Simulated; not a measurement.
Cost and result up the ladder for 2,4,6-triphenyltriazine (C21H15N3) (39 atoms). Total charge 0; singlet. Geometry: r2SCAN-D4/def2-SVP.

```
atom   x (Å)   y (Å)   z (Å)
  C1   1.484   1.667   5.131
  C2   2.220   0.672   4.478
  C3   1.852   0.255   3.199
  C4   0.741   0.832   2.560
  C5   0.348   0.391   1.203
  N6   1.084  -0.562   0.615
  C7   0.692  -0.930  -0.613
  C8   1.473  -1.979  -1.305
  C9   2.590  -2.561  -0.680
 C10   3.325  -3.549  -1.334
 C11   2.954  -3.967  -2.617
 C12   1.844  -3.391  -3.245
 C13   1.106  -2.403  -2.595
 N14  -0.363  -0.407  -1.254
 C15  -1.040   0.539  -0.589
 C16  -2.214   1.148  -1.254
 C17  -2.961   2.145  -0.603
 C18  -4.067   2.717  -1.231
 C19  -4.438   2.300  -2.515
 C20  -3.699   1.308  -3.168
 C21  -2.593   0.733  -2.544
 N22  -0.721   0.970   0.639
 C23   0.005   1.831   3.222
 C24   0.377   2.245   4.500
 H25   1.774   1.993   6.135
 H26   3.086   0.219   4.970
 H27   2.414  -0.520   2.673
 H28   2.864  -2.223   0.322
 H29   4.193  -3.998  -0.841
 H30   3.532  -4.742  -3.129
 H31   1.553  -3.717  -4.248
 H32   0.237  -1.942  -3.069
 H33  -2.656   2.457   0.398
 H34  -4.643   3.492  -0.719
 H35  -5.306   2.750  -3.006
 H36  -3.988   0.981  -4.171
 H37  -2.004  -0.042  -3.038
 H38  -0.856   2.270   2.713
 H39  -0.199   3.022   5.010
```

The program on 2 threads of AMD EPYC 7R13 on a shared host and a share (18 GiB) of an NVIDIA H100 80GB HBM3. Times are rough, and most runs start from the orbitals of an earlier one. ωB97M-V/def2-TZVP serves as the yardstick here, not as an exact answer. Differences are given only for rows in sets of like size (and for xTB, whose basis is part of the method), since another set adds its own error. Binding counts from free atoms at the same level (C triplet, N quartet, H doublet; other spins of the atoms weren't run), without zero-point energy or a counterpoise term.

Correlated methods freeze 24 core orbitals. The rows differ in basis, and correlated rows in double-zeta sets carry the largest basis error. Single mean-field runs in def2-SVP, def2-TZVP are fitted with def2-universal-jkfit.

Run but left out: HF/STO-3G (restricted singlet, unstable in another Hartree–Fock run and untested here).

Correlated methods converge slowly with the basis, most of all in double-zeta sets.

| level | functions | binding energy per atom (eV) | difference from ωB97M-V/def2-TZVP (eV) | remarks |
| --- | --- | --- | --- | --- |
| PBE-D4/def2-TZVP (with forces) | 834 | 5.53 | 0.24 | – |
| r2SCAN-D4/def2-TZVP (with forces) | 834 | 5.33 | 0.03 | – |
| r2SCANh-D4/def2-TZVP | 834 | 5.29 | -0.01 | – |
| MP2/def2-SVP | 411 | 5.24 | – | restricted SCF unstable |
| PBE0-D4/def2-SVP | 411 | 5.49 | – | – |
| ωB97M-V/def2-TZVP | 834 | 5.30 | 0.00 | – |
| BLYP-D4/def2-TZVP | 834 | 5.33 | 0.03 | – |
| PBE-D4/def2-SVP | 411 | 5.62 | – | – |
| PBE0-D4/def2-TZVP | 834 | 5.40 | 0.10 | – |

Problem. Estimate how long each takes.

Solution. PBE-D4/def2-SVP 6.5 s; PBE0-D4/def2-SVP 7.5 s; BLYP-D4/def2-TZVP 8 s; MP2/def2-SVP 8 s; PBE0-D4/def2-TZVP 10 s; r2SCANh-D4/def2-TZVP 10 s; PBE-D4/def2-TZVP (with forces) 11 s; ωB97M-V/def2-TZVP 13 s; r2SCAN-D4/def2-TZVP (with forces) 15 s. On shared hardware such times vary by a factor of up to 3.
